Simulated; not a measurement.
input.yaml

```yaml
crystal:
  periodic: [false, false, false]
  atoms:
    - { symbol: Al, position_ang: [0.0, 0.0, 0.0] }
    - { symbol: F, position_ang: [0.0, 0.0, 2.04] }
    - { symbol: "N", position_ang: [1.6627, 0.0, -0.96] }
    - { symbol: H, position_ang: [2.1293, -0.9179, -1.2118] }
    - { symbol: H, position_ang: [2.1141, 0.9179, -1.2382] }
    - { symbol: O, position_ang: [-1.5415, 0.0, -0.89] }
    - { symbol: H, position_ang: [-2.0512, -0.8467, -0.6815] }
    - { symbol: H, position_ang: [0.0834, 1.7631, 0.5865] }
    - { symbol: H, position_ang: [0.0624, 1.3199, 1.5347] }
basis:
  gaussian: { orbitals: def2-SVP }
hamiltonian:
  xc: hf
relax:
  f_tol: 0.15
  max_steps: 25
  restrain:
    - { distance: [0, 7], at: 1.56, k: 30.0 }
    - { distance: [8, 1], at: 0.92, k: 30.0 }
    - { distance: [0, 1], at: 2.89, k: 30.0 }
    - { distance: [8, 7], at: 1.86, k: 30.0 }
```

Run as:

```bash
$ dft run input.yaml --threads 1 --pin off --max-ram 2048MiB --backend cpu --events-out ev --progress --plain --runs-dir out
```

Hardware: 1 thread of Arm Neoverse V2, with other jobs on the host.

Q: Roughly how long does this run take, and how much memory?

A: 14 s, with a peak of 0.14 GiB, for 11 ionic steps.
